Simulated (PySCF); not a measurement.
C5H16AlNO.
Geometry (PBE0-D3(BJ)/def2-SVP, Å), atoms numbered from 1 in this order:
```
atom  x, y, z in Å
C1    -1.9696   -0.0430    2.3327
C2    -2.1980   -0.4402    0.8731
Al3   -1.1241    0.5428   -0.4651
N4    -1.6940   -0.3417   -2.2300
O5     0.5298    0.0271   -0.7481
C6     1.7759    0.4792   -0.3195
C7     2.0511    0.0476    1.1158
C8     2.8438   -0.0363   -1.2725
H9    -2.6038   -0.6058    3.0396
H10   -0.9246   -0.2144    2.6410
H11   -2.1776    1.0272    2.5009
H12   -2.0019   -1.5236    0.7520
H13   -3.2697   -0.3086    0.6235
H14   -1.3958    2.1102   -0.7056
H15   -2.3544   -1.1133   -2.1365
H16   -0.7943   -0.7160   -2.5443
H17   -2.0439    0.2976   -2.9431
H18    1.8076    1.5907   -0.3485
H19    3.0349    0.3982    1.4652
H20    2.0234   -1.0515    1.1903
H21    1.2851    0.4509    1.7968
H22    2.6305    0.2988   -2.2988
H23    3.8473    0.3198   -0.9925
H24    2.8498   -1.1384   -1.2672
```

Theory: PBE0-D3(BJ)/def2-SVP geometry optimisation, gas phase (PySCF 2.14.0).

**Question.** Which atoms are bound to Al3, and at what distances?

**Answer.** 4 atoms: H14 1.609 Å, O5 1.755 Å, C2 1.977 Å, N4 2.055 Å. The nearest atom not counted as bound is H16, at 2.45 Å.

**Question.** List the angles at Al3.

**Answer.** 
| angle | degrees | distance of the outer atoms (Å) |
| --- | --- | --- |
| C2–Al3–H14 | 119.6 | 3.10 |
| C2–Al3–O5 | 118.3 | 3.21 |
| O5–Al3–H14 | 114.9 | 2.84 |
| N4–Al3–H14 | 104.1 | 2.90 |
| C2–Al3–N4 | 102.5 | 3.15 |
| N4–Al3–O5 | 89.8 | 2.70 |

**Question.** Describe the arrangement about Al3 in numbers.

**Answer.** Angles from 89.8° to 119.6°; τ4 = (360° − α − β)/141° = 0.87 with α and β the two widest (0 for a square, 1 for a tetrahedron).

**Question.** What are the other bond lengths?

**Answer.** C1–C2 1.530 Å; O5–C6 1.393 Å; C6–C7 1.524 Å; C6–C8 1.521 Å; C1–H9, C1–H10, C1–H11 1.103 Å; C2–H12 1.108 Å; C2–H13 1.108 Å; N4–H15, N4–H16, N4–H17 1.021 Å; C6–H18 1.112 Å; C7–H19, C7–H20, C7–H21 1.102 Å; C8–H22, C8–H23, C8–H24 1.101 Å.

**Question.** Give some angles away from the centre.

**Answer.** C1–C2–Al3 115.8°, Al3–O5–C6 134.3°, O5–C6–C7 111.1°, O5–C6–C8 109.0°, C7–C6–C8 111.5°.

**Question.** What are the rotational constants (commonest isotopes, rigid rotor)?

**Answer.** A = 1903, B = 1016, C = 716.3 MHz: an asymmetric top.

Point group: C1 (no symmetry element, even within 0.4 Å). Charge 0, singlet. Whether it is a minimum is left open (no frequencies).

One conformer stands for the species.

Timing: the PBE0-D3(BJ)/def2-SVP geometry optimisation behind this (24 atoms in its input) took 11 min on one thread (processor not recorded).
